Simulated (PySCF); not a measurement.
Geometries of 2 isomers of C4H7ClGe, from PySCF, PBE0-D3(BJ)/def2-SVP geometry optimisation, gas phase. One conformer each, no zero-point energy, no frequencies.

Question: Which isomer lies lower at this level?
A.
```xyz
13
angstrom
C      2.663   -0.553    0.239
C      1.438   -0.283    0.697
Ge     0.106    0.598   -0.389
Cl    -0.317    2.541    0.506
C     -1.579   -0.350   -0.428
C     -2.723    0.161    0.031
H      3.415   -1.060    0.855
H      2.976   -0.280   -0.775
H      1.162   -0.569    1.720
H      0.686    0.860   -1.791
H     -1.566   -1.365   -0.846
H     -3.660   -0.406    0.006
H     -2.766    1.174    0.448
```
B.
```xyz
13
angstrom
Cl     3.386    0.286    1.775
C      2.239    0.385    0.375
C      1.465   -0.888    0.243
C      0.141   -0.890    0.463
C     -0.584    0.371    0.841
Ge     0.819    1.739    0.663
H      2.872    0.585   -0.501
H      2.002   -1.809   -0.006
H     -0.425   -1.825    0.379
H     -1.443    0.566    0.180
H     -0.984    0.306    1.867
H      0.617    2.609   -0.593
H      1.055    2.621    1.896
```

Answer: A. That is `C=[CH][GeH]([Cl])[CH]=C`, 6.8 kcal/mol below the other.

```csv
SMILES,atoms numbered as above,E (Eh),relative (kcal/mol),relative (kJ/mol),dipole (D)
C=[CH][GeH]([Cl])[CH]=C,[CH2:1]=[CH:2][GeH:3]([Cl:4])[CH:5]=[CH2:6],-2692.71939,0.0,0.0,2.41
Cl[C@H]1C=C[CH2][GeH2]1,[Cl:1][C@H:2]1[CH:3]=[CH:4][CH2:5][GeH2:6]1,-2692.70861,6.8,28.3,2.11
```

Timing: of two timed runs behind this (PBE0-D3(BJ)/def2-SVP geometry optimisation; inputs of 13 atoms), the shorter took 63 s of wall time and the longer 99 s, on one thread of Arm Neoverse V1 (where recorded). Some hosts were shared, so the times are rough.
